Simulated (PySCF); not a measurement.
Predicted microwave data (PBE0-D3(BJ)/def2-SVP geometry optimisation, gas phase (PySCF)) for one isomer of C3H11NOSi3:

```
Rotational constants : A = 1460, B = 942.7, C = 660.2 MHz
Dipole components    : |μa| = 1.39 D, |μb| = 0.35 D, |μc| = 1.03 D
Inertial defect      : -116.85 u·Å²
κ                    : -0.29
```

**Question.** Which structure is it? (One computed conformer of each.)
A. `[CH:1]#[C:2][SiH2:3][N:4]([SiH3:5])[SiH2:6][O:7][CH3:8]` with C2–Si3–N4–Si5 122°, Si3–N4–Si6–O7 -20°, N4–Si6–O7–C8 133°
B. `[CH:1]#[C:2][Si@@H:3]([O:4][SiH3:5])[SiH2:6][NH:7][CH3:8]` with C2–Si3–O4–Si5 -27°, C2–Si3–Si6–N7 61°, Si3–Si6–N7–C8 -62°

**Answer.** A. It is C#C[SiH2]N([SiH3])[SiH2]OC, an asymmetric top, point group C1. The candidates at the same level (rigid rotor, commonest isotopes):

```csv
SMILES,A (MHz),B (MHz),C (MHz),μa (D),μb (D),μc (D),Δ (u·Å²),point group,rotor
C#C[SiH2]N([SiH3])[SiH2]OC,1460,942.7,660.2,1.39,0.35,1.03,-116.85,C1,asymmetric top
C#C[Si@@H](O[SiH3])[SiH2]NC,1900,619.7,496.2,1.45,1.06,0.30,-63.04,C1,asymmetric top
```

`C#C[Si@@H](O[SiH3])[SiH2]NC` has B 34 % too low. No structure here is proved a minimum.

Cost: of two timed runs behind this (PBE0-D3(BJ)/def2-SVP geometry optimisation; inputs of 19 atoms), the shorter needed 5.8 min of wall time and the longer 9.1 min, on one thread of Arm Neoverse N1. The hosts were shared with other jobs, which can slow a run.
